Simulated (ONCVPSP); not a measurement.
Debugging a pseudopotential input (molybdenum, ONCVPSP 4.0.1)

Command:

```bash
oncvpspr.x < Mo.dat > Mo.out
```

Input:

```
# ATOM AND REFERENCE CONFIGURATION
# atsym  z   nc   nv     iexc    psfile
  Mo 42.00    8    2        4      upf
#
#   n    l    f
    1    0    2.00
    2    0    2.00
    2    1    6.00
    3    0    2.00
    3    1    6.00
    3    2   10.00
    4    0    2.00
    4    1    6.00
    4    2    5.00
    5    0    1.00
#
# PSEUDOPOTENTIAL AND OPTIMIZATION
# lmax
    2
#
#   l,   rc,      ep,       ncon, nbas, qcut
    0    3.05    0.00    4    8    1.80
    1    2.50    0.07    6    8    2.80
    2    1.75    0.00    4    8    5.50
#
# LOCAL POTENTIAL
# lloc, lpopt,  rc(5),   dvloc0
    4    5    1.20    6.00
#
# VANDERBILT-KLEINMAN-BYLANDER PROJECTORs
# l, nproj, debl
    0    1    0.60
    1    1    2.80
    2    1    2.80
#
# MODEL CORE CHARGE
# icmod, fcfact, rcfact
    1    0.75    0.00
#
# LOG DERIVATIVE ANALYSIS
# epsh1, epsh2, depsh
   -2.00    5.00    0.02
#
# OUTPUT GRID
# rlmax, drl
    6.00    0.01
#
# TEST CONFIGURATIONS
# ncnf
    4
# nvcnf
#   n    l    f
    2
    4    2    5.00
    5    0    0.00
#
    2
    4    2    4.00
    5    0    0.00
#
    2
    4    2    3.00
    5    0    0.00
#
    2
    4    2    6.00
    5    0    0.00
#
```

This is an input that runs to its end, with one change: ncon of l = 1 set to 6. The unchanged file is no sound one. Note: ghosts flagged at negative energy: s at -56.5 eV, p3/2 at -6.8 eV, p1/2 at -5.2 eV; no localised positive-energy state flagged. A true bound ghost makes a file unfit for plane-wave use.

Question: How does the run end?

Answer: The program refuses the input: "test_data: must have 3 <= ncon <= 5, l= 1".

```
ONCVPSP  (Optimized Norm-Conservinng Vanderbilt PSeudopotential)
relativistic version 4.0.1

test_data: must have 3 <= ncon <= 5, l=   1
ERROR: test_data found   1 ERROR; stopping
```
